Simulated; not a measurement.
C₅H₁₂O₂, SMILES `COC(C)(C)OC` at its PBE0-D4/def2-TZVP geometry, where that method's forces vanish. The species carries charge 0 and has multiplicity 1.

```xyz
19

C    -0.5711    1.0293    1.7618
O    -0.1983    1.1329    0.4084
C     0.3946   -0.0152   -0.1583
C     1.6089   -0.4873    0.6194
C     0.7639    0.3959   -1.5715
O    -0.5000   -1.1060   -0.1282
C    -1.6958   -0.9419   -0.8522
H    -1.2245    1.8765    1.9716
H    -1.1152    0.1008    1.9614
H     0.2956    1.0844    2.4304
H     2.1092   -1.2851    0.0697
H     1.3149   -0.8839    1.5915
H     2.3077    0.3383    0.7618
H     1.1144   -0.4702   -2.1348
H     1.5567    1.1438   -1.5405
H    -0.0927    0.8368   -2.0819
H    -1.5366   -1.0366   -1.9324
H    -2.3677   -1.7381   -0.5304
H    -2.1641    0.0255   -0.6457
```

Q: What forces (eV/Å) does B3LYP-D4/def2-TZVPP give on these atoms? (Estimate.)

A: Computed: 
```
C1  -0.149  0.053  0.375
O2  -0.053  0.242 -0.088
C3   0.252 -0.010 -0.101
C4   0.200 -0.082  0.123
C5   0.065  0.072 -0.229
O6   0.006 -0.240  0.106
C7  -0.370 -0.033 -0.167
H8   0.036 -0.048 -0.001
H9   0.032  0.067  0.004
H10 -0.059 -0.004 -0.029
H11 -0.015  0.042  0.040
H12  0.043  0.021 -0.061
H13 -0.025 -0.055  0.002
H14 -0.016  0.056  0.014
H15 -0.042 -0.040 -0.018
H16  0.071 -0.025  0.015
H17 -0.022  0.007  0.062
H18  0.030  0.046 -0.025
H19  0.016 -0.069 -0.023
```

B3LYP here is the variant with VWN-RPA as its local correlation; programs differ in this.

Wall times of runs on this molecule (19 atoms): PBE0-D4/def2-TZVPP single point, 5.5 s; B3LYP-D4/def2-TZVPP single point, 9.5 s; PBE0-D4/def2-TZVP relaxation, 21 s. They ran on one NVIDIA H100 GPU, with 2 threads of AMD EPYC 7R13. The hosts and some GPUs were shared, so the times are rough. The program was a development build.
